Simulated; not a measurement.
Molecular dynamics, step by step

C₃H₁₀Si, singlet, PBE-D4/def2-SVP. Settings (timestep in fs, temperature in K; T counts 36 degrees of freedom):

```yaml
hamiltonian: {xc: pbe, dispersion: d4}
md: {n_steps: 30, timestep: 0.5, temperature: 700, ensemble: nve, seed: 71, initial_velocities: maxwell_boltzmann}
```

Start, the saddle point found with PBE0-D4 in triple zeta (not stationary at another level):

```
14
angstrom
Si -0.2460 1.6067 0.2913
C 1.0447 -0.2591 0.4283
C 1.0082 -1.1713 -0.7740
H 1.0088 1.0643 -0.3470
H -0.0101 1.7955 1.7520
C -1.8265 0.6117 0.0180
H 0.4614 -0.6412 1.2648
H 2.0540 -0.0391 0.7780
H 1.4966 -2.1258 -0.5555
H 1.5182 -0.7318 -1.6361
H -0.0179 -1.3928 -1.0752
H -1.9186 -0.2485 0.6876
H -2.6871 1.2661 0.1839
H -1.8857 0.2655 -1.0162
```

```
step  time (fs)  potential energy less the start (meV)  kinetic energy (meV)  T (K)
   0       0.00                                    0.0                1085.8    700
   2       1.00                                   66.9                1020.4    658
   4       2.00                                  210.5                 879.0    567
   6       3.00                                  309.5                 780.1    503
   8       4.00                                  351.6                 737.1    475
  10       5.00                                  387.6                 700.9    452
  12       6.00                                  437.0                 651.6    420
  14       7.00                                  487.8                 601.2    388
  16       8.00                                  516.5                 572.9    369
  18       9.00                                  495.1                 594.3    383
  20      10.00                                  432.3                 655.7    423
  22      11.00                                  403.9                 683.1    440
  24      12.00                                  454.2                 634.3    409
  26      13.00                                  492.1                 598.5    386
  28      14.00                                  407.7                 682.0    440
  30      15.00                                  245.1                 842.5    543
```

Step 26, positions (Å) and forces (eV/Å):

```json
{"atom": "Si1", "x": "-0.251", "y": "1.699", "z": "0.312", "Fx": "-1.596", "Fy": "-1.953", "Fz": "1.941"}
{"atom": "C2", "x": "1.042", "y": "-0.286", "z": "0.427", "Fx": "-1.326", "Fy": "-0.823", "Fz": "-0.210"}
{"atom": "C3", "x": "0.977", "y": "-1.268", "z": "-0.759", "Fx": "0.008", "Fy": "0.159", "Fz": "-0.110"}
{"atom": "H4", "x": "1.014", "y": "1.565", "z": "-0.261", "Fx": "1.879", "Fy": "0.124", "Fz": "-1.785"}
{"atom": "H5", "x": "0.137", "y": "1.387", "z": "1.755", "Fx": "-0.427", "Fy": "0.815", "Fz": "0.043"}
{"atom": "C6", "x": "-1.819", "y": "0.555", "z": "-0.031", "Fx": "2.024", "Fy": "1.020", "Fz": "-1.640"}
{"atom": "H7", "x": "0.602", "y": "-0.629", "z": "1.389", "Fx": "-0.063", "Fy": "-0.295", "Fz": "-0.404"}
{"atom": "H8", "x": "2.062", "y": "-0.044", "z": "0.642", "Fx": "1.249", "Fy": "0.601", "Fz": "0.181"}
{"atom": "H9", "x": "1.681", "y": "-2.148", "z": "-0.579", "Fx": "-0.662", "Fy": "0.542", "Fz": "-0.046"}
{"atom": "H10", "x": "1.367", "y": "-0.771", "z": "-1.688", "Fx": "-0.122", "Fy": "-0.156", "Fz": "0.267"}
{"atom": "H11", "x": "-0.053", "y": "-1.665", "z": "-1.026", "Fx": "0.674", "Fy": "0.253", "Fz": "0.412"}
{"atom": "H12", "x": "-1.706", "y": "-0.400", "z": "0.428", "Fx": "0.212", "Fy": "-1.241", "Fz": "0.726"}
{"atom": "H13", "x": "-2.655", "y": "1.063", "z": "0.343", "Fx": "-1.846", "Fy": "1.015", "Fz": "0.863"}
{"atom": "H14", "x": "-1.976", "y": "0.421", "z": "-1.113", "Fx": "-0.005", "Fy": "-0.062", "Fz": "-0.238"}
```

Last step (30):

```
14
angstrom
Si -0.2510 1.7069 0.3215
C 1.0418 -0.2969 0.4217
C 0.9717 -1.2739 -0.7505
H 1.0212 1.6558 -0.3632
H 0.0881 1.4272 1.7324
C -1.8112 0.5533 -0.0416
H 0.6145 -0.6710 1.3950
H 2.0886 -0.0271 0.6340
H 1.7234 -2.1464 -0.5716
H 1.3427 -0.7973 -1.7310
H -0.0787 -1.6824 -1.0090
H -1.6586 -0.4402 0.3758
H -2.6846 1.0449 0.3676
H -2.0086 0.4244 -1.1270
```

The run took about 29 s on 4 CPU threads of an Arm Neoverse V2 (shared host).
